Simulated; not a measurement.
Input (B3LYP-D3(BJ)/def2-TZVP):

Input:
```yaml
crystal:
  periodic: [false, false, false]
  atoms:
    - {symbol: Zn, position_ang: [-0.45620748, -0.44035274, -0.64900502]}
    - {symbol: F, position_ang: [0.44110906, 0.45709122, 0.63320485]}
basis:
  gaussian:
    orbitals: def2-TZVP
hamiltonian:
  xc: b3lyp
  dispersion: d3bj
magnetization: {spin_polarized: true, initial_magnetization: 1}
relax: {f_tol: 0.002, max_steps: 150}
```

Output:

```
Functional definition: B3LYP
integrals: 0.02 GiB planned
681 factors; their error is unknown
mean field: 0.28 GiB planned
mean field evaluation 1: about -51135.0655 eV, gradient 3.7e1 eV
mean field evaluation 2: about -51070.8888 eV, gradient 1.4e2 eV
mean field evaluation 4: about -51138.7348 eV, gradient 1.3e1 eV
mean field evaluation 8: about -51139.1159 eV, gradient 7.2e-2 eV
mean field evaluation 16: about -51139.1159 eV, gradient 6.4e-6 eV
mean field -51139.11588596 eV, -1879.3278454712 hartree, gradient 6.4e-6 eV, S^2 0.751726; 0 other end points of the search recorded, 0 dependent functions left out
the calculation of the forces begins
reference -51139.11606028 eV, -1879.3278518774 hartree; 20, 19 occupied and 59, 60 virtual orbitals, 681 factors
relax step   1: F+E_penalty+E_count = -51139.13820014 eV  Δ(F+E_penalty+E_count) = +0.000e0 eV  max|allowed force component| = 1.151e-2 eV/Å  Δτ_max = 0.0000 Å  (29 SCF iters, accepted)
these checks for a lower state are left out or cut short: starts, cluster_reference, orbital_swaps, neighbouring_geometries, increment
integrals: 0.02 GiB planned
681 factors; their error is unknown
mean field: 0.28 GiB planned
mean field -51139.11589172 eV, -1879.3278456831 hartree, gradient 2.1e-5 eV, S^2 0.751724; 0 other end points of the search recorded, 0 dependent functions left out
the calculation of the forces begins
reference -51139.11606605 eV, -1879.3278520895 hartree; 20, 19 occupied and 59, 60 virtual orbitals, 681 factors
relax step   2: F+E_penalty+E_count = -51139.13820496 eV  Δ(F+E_penalty+E_count) = -4.826e-6 eV  max|allowed force component| = 6.720e-3 eV/Å  Δτ_max = 0.0002 Å  (21 SCF iters, accepted)
these checks for a lower state are left out or cut short: starts, cluster_reference, orbital_swaps, neighbouring_geometries, increment
integrals: 0.02 GiB planned
681 factors; their error is unknown
mean field: 0.28 GiB planned
mean field -51139.11589552 eV, -1879.3278458228 hartree, gradient 2.9e-5 eV, S^2 0.751722; 0 other end points of the search recorded, 0 dependent functions left out
the calculation of the forces begins
reference -51139.11606986 eV, -1879.3278522295 hartree; 20, 19 occupied and 59, 60 virtual orbitals, 681 factors
relax step   3: F+E_penalty+E_count = -51139.13820746 eV  Δ(F+E_penalty+E_count) = -2.493e-6 eV  max|allowed force component| = 1.202e-5 eV/Å  Δτ_max = 0.0003 Å  (21 SCF iters, accepted)
integrals: 0.02 GiB planned
681 factors; their error is unknown
mean field: 0.28 GiB planned
mean field evaluation 32: about -51138.7305 eV, gradient 1.4e1 eV
mean field -51139.11589552 eV, -1879.3278458228 hartree, gradient 2.9e-5 eV, S^2 0.751722; 1 other end points of the search recorded, 0 dependent functions left out
the calculation of the forces begins
reference -51139.11606986 eV, -1879.3278522295 hartree; 20, 19 occupied and 59, 60 virtual orbitals, 681 factors
Total energy: -51139.13838179 eV, -1879.3286721779 hartree
Atom 0 at    -0.455983    -0.440128    -0.648684 Å, force    -0.000008    -0.000008    -0.000012 eV/Å
Atom 1 at     0.440884     0.456866     0.632883 Å, force     0.000008     0.000008     0.000012 eV/Å
Dipole moment:    -0.324812    -0.324858    -0.464136 e Å
```

The spin state was set by rule; other spins were not relaxed.
